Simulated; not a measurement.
Values are calculated unless marked as measured or tabulated.
No XXVIII, 75 electrons, occupied as [Xe] 4f14 5d7. Code: a radial shooting solver on a logarithmic mesh with Libxc functionals. Model: scalar-relativistic Kohn-Sham, BLYP, spin-polarised, spherical densities, finite nucleus; open shells are filled with parallel spins first (spin-orbit coupling, left out, can overturn this in heavy ions); Fermi nuclear charge, rms radius 5.9 fm (estimated from 0.836 A^(1/3) + 0.57 fm).

Radial electron density D(r) = 4 pi r^2 rho(r):

r (bohr),D(r) (e/bohr),spin D(r)
0.001845,74.17,-0.000581
0.002097,83.53,-0.000643
0.002403,93.99,-0.000710
0.002731,104.1,-0.000770
0.003129,114.9,-0.000828
0.003556,124.7,-0.000873
0.004074,134.3,-0.000907
0.00463,142.0,-0.000921
0.005305,148.3,-0.000914
0.006029,152.0,-0.000878
0.006908,153.2,-0.000798
0.007851,151.8,-0.000657
0.008995,147.8,-0.000381
0.01022,142.6,0.000114
0.01171,136.9,0.00115
0.01331,133.0,0.00305
0.01525,132.4,0.00697
0.01733,136.6,0.0139
0.01986,147.0,0.0275
0.02257,161.6,0.0499
0.02586,179.6,0.0901
0.02939,195.2,0.151
0.03367,205.6,0.250
0.03827,206.3,0.383
0.04384,197.1,0.572
0.04983,182.6,0.787
0.05709,168.6,1.03
0.06489,164.0,1.21
0.07434,171.7,1.28
0.08449,187.1,1.18
0.0968,200.8,0.848
0.11,200.2,0.417
0.126,181.5,0.0437
0.1433,154.8,0.0303
0.1641,133.1,0.549
0.1865,129.9,1.42
0.2137,141.3,2.25
0.2429,150.7,2.39
0.2783,143.5,1.61
0.3163,118.9,0.485
0.3624,86.19,-0.0291
0.4118,62.81,0.935
0.4718,50.71,3.34
0.5363,45.85,5.73
0.6144,39.29,6.89
0.6983,29.10,6.16
0.8,16.99,4.15
0.9093,8.111,2.20
1.042,2.824,0.843
1.184,0.7936,0.255
1.356,0.1494,0.0510
1.542,0.02215,0.00788
1.766,0.001883,0.000692
2.007,0.0001158,0.0000433

D(r) has 4 maxima, at r = 0.00685, 0.0362, 0.103, 0.249 bohr, and minima at 0.0145, 0.0644, 0.179 bohr, inside which lie 1.81, 10.73, 30.19 electrons.

The run behind this took 0.36 s (wall time) on one thread (processor not recorded).
